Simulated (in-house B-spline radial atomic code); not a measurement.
Successive ionisation energies of polonium; each step leads to the configuration of the next row (after the last: [Kr] 4d1). Dirac energy differences include first-order Breit, QED and recoil terms. NIST's values go from ground level to ground level; the uncertainty of those that are theory runs from under 0.1 % in few-electron ions to several per cent in heavy many-electron ones. Computed with a B-spline radial code for spherical atoms: Dirac-Hartree-Fock, average of the configuration, finite nuclei.

```csv
ion,configuration,ionisation energy (eV),tabulated value (eV),tabulated kind,computed minus tabulated (eV),highest orbital,largest mean radius (bohr)
Po37+,[Kr] 4d10 4f1,1546.5,1570,tabulated theory,-23.5,4f7/2,0.37268
Po38+,[Kr] 4d10,1878.1,1865,tabulated theory,13.1,4d5/2,0.37057
Po39+,[Kr] 4d9,1939.9,1923,tabulated theory,16.9,4d5/2,0.36875
Po40+,[Kr] 4d8,2002.3,1986,tabulated theory,16.3,4d5/2,0.36694
Po41+,[Kr] 4d7,2065.4,2052,tabulated theory,13.4,4d5/2,0.36515
Po42+,[Kr] 4d6,2129.1,2115,tabulated theory,14.1,4d5/2,0.36337
Po43+,[Kr] 4d5,2193.4,2177,tabulated theory,16.4,4d5/2,0.3616
Po44+,[Kr] 4d4,2258.4,2281,tabulated theory,-22.6,4d5/2,0.35985
Po45+,[Kr] 4d3,2323.9,2345,tabulated theory,-21.1,4d5/2,0.35812
Po46+,[Kr] 4d2,2390.1,2414,tabulated theory,-23.9,4d5/2,0.3564
```

Where a p, d or f electron is removed, the computed value is a mean over both j, so part of the spin-orbit splitting enters the gap to the tabulated one, beside averaging over terms, missing correlation and the tabulated value's own uncertainty.

Cost: 11 timed runs behind this took 0.33 to 0.8 s of wall time each (median 0.65 s), on one thread (processor not recorded).
